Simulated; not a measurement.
Species: Tc2+. Configuration: [Kr] 4d5. Calculated with a radial shooting solver on a logarithmic mesh with Libxc functionals: scalar-relativistic Kohn-Sham, PBE, spin-polarised, spherical densities, finite nucleus; open shells are filled with parallel spins first (spin-orbit coupling, left out, can overturn this in heavy ions); Fermi nuclear charge, rms radius 4.4112 fm.

Normalised radial functions P(r) = r R(r), r in bohr:

| r | 3d up | 4s down | 4d up |
|---|---|---|---|
| 0.001788 | 0.0000 | 0.0620 | 0.0000 |
| 0.002732 | 0.0000 | 0.0889 | 0.0000 |
| 0.004208 | 0.0002 | 0.1250 | 0.0000 |
| 0.00643 | 0.0005 | 0.1681 | 0.0002 |
| 0.009826 | 0.0017 | 0.2123 | 0.0005 |
| 0.01501 | 0.0055 | 0.2400 | 0.0017 |
| 0.02313 | 0.0176 | 0.2167 | 0.0054 |
| 0.03534 | 0.0525 | 0.0984 | 0.0161 |
| 0.054 | 0.1451 | -0.1290 | 0.0443 |
| 0.08252 | 0.3581 | -0.3626 | 0.1086 |
| 0.1271 | 0.7624 | -0.3283 | 0.2272 |
| 0.1942 | 1.2795 | 0.1527 | 0.3625 |
| 0.2968 | 1.5970 | 0.6129 | 0.3815 |
| 0.4535 | 1.3524 | 0.2045 | 0.1143 |
| 0.6986 | 0.6796 | -0.8255 | -0.4061 |
| 1.067 | 0.1760 | -1.0901 | -0.8002 |
| 1.631 | 0.0177 | -0.5129 | -0.7642 |
| 2.492 | 0.0005 | -0.0928 | -0.4289 |
| 3.839 | 0.0000 | -0.0045 | -0.1268 |
| 5.867 | 0.0000 | 0.0000 | -0.0151 |
| 8.965 | 0.0000 | 0.0000 | -0.0004 |

3d up: eigenvalue -265.88 eV, 0 radial nodes, <r> = 0.399 bohr, 90 % of the charge inside 0.637 bohr. 4s down: eigenvalue -87.386 eV, 3 radial nodes at r = 0.0434, 0.174, 0.496 bohr, <r> = 1.05 bohr, 90 % of the charge inside 1.53 bohr. 4d up: eigenvalue -23.819 eV, 1 radial node at r = 0.504 bohr, <r> = 1.60 bohr, 90 % of the charge inside 2.51 bohr.

Run time: the run behind this took 0.14 s (wall time) on one thread (processor not recorded).
